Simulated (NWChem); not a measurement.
bifluoride (HF$_{2}$ anion); SMILES of its parts F.[F-]

```xyz
3

F      0.0000     0.0000    -1.1503
H      0.0000     0.0000     0.0000
F      0.0000     0.0000     1.1503
```
Atoms are numbered in this order, from 1.

Results from NWChem. All runs use the structure optimised with B3LYP/def2-SVPD.

For level RPBE/aug-cc-pVDZ:

| Item | Result |
|---|---|
| orbital gap (eV) | 5.06 |

### Question
What are these values for level PBE/aug-cc-pVDZ?

### Answer
- orbital gap (eV) = 5.28
